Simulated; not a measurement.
Problem. These are the eigenvalues of the occupied orbitals of an atom or ion with whole-number occupations (Ry). Method: scalar-relativistic Kohn-Sham, BLYP, spin-polarised, spherical densities, point nucleus; computed with a radial shooting solver on a logarithmic mesh with Libxc functionals.

1s down: -8092.705
1s up: -8092.705
2s up: -1502.603
2s down: -1502.603
2p up: -1257.193
2p down: -1257.193
3s up: -378.3243
3s down: -378.3129
3p up: -309.8451
3p down: -309.8334
3d up: -248.5983
3d down: -248.5893
4s up: -96.85561
4s down: -96.84775
4p up: -74.47879
4p down: -74.47226
4d up: -51.33127
4d down: -51.32432
4f up: -26.54319
4f down: -26.53209
5s up: -23.15834
5s down: -23.11854
5p up: -16.35237
5p down: -16.29716
5d up: -9.04871
5d down: -8.97469
6p up: -4.06280
6p down: -3.98883
5f up: -2.64115

Which element is it, and in what charge state? The configuration may be excited. Open shells, if any, are filled with parallel spins first.

Solution. Z = 90, thorium, charge +4: Th4+ in [Xe] 4f14 5d10 6p6 5f2. The list shows which subshells hold electrons but not how many an open one holds; the 1s level, -4046.4 hartree, gives Z - s = 90.0 by -(Z - s)^2/2, which with screening and relativity narrows Z to a few neighbours, and the depths of the outer levels then fix element, charge and occupations together.

Run time: the run behind this took 0.36 s (wall time) on one thread (processor not recorded).
